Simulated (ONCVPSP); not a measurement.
As (Z = 33): ONCV pseudisation with LDA (Perdew-Zunger), fully relativistic reference atom.

* Element: As
* Generator: ONCVPSP 4.0.1
* Type: optimised norm-conserving Vanderbilt (ONCV)
* Functional: LDA (Perdew-Zunger)
* Relativity: fully relativistic
* Frozen core: [Ne]
* Valence charge: 23
* Reference configuration: 3s2 3p6 3d10 4s2 4p3
* Partial waves: 3s+4s: rc 1.10 bohr, ncon 4, nbas 8, qcut 13 1/bohr, 2 projectors; 3p+4p: rc 1.10 bohr, ncon 4, nbas 9, qcut 13.9 1/bohr, 2 projectors; 3d: rc 0.60 bohr, ncon 3, nbas 7, qcut 14.7 1/bohr, 2 projectors, debl 2.3 Ha
* Local potential: polynomial inside 0.55 bohr (lpopt 5, dvloc0 0 Ha)
* Core correction: none

Open shells are filled in proportion to 2j + 1.

Calculated quality:

* Ghost test: no bound ghost flagged; GHOST(+) flagged for s at 491.1 eV
* Largest excitation error: +6.4 meV (all-electron minus pseudo) for 3s2 3p6 3d10 4s1 4p0, out of 4 test configurations

Generation and tests took about 9.6 s on one core of a shared server CPU.
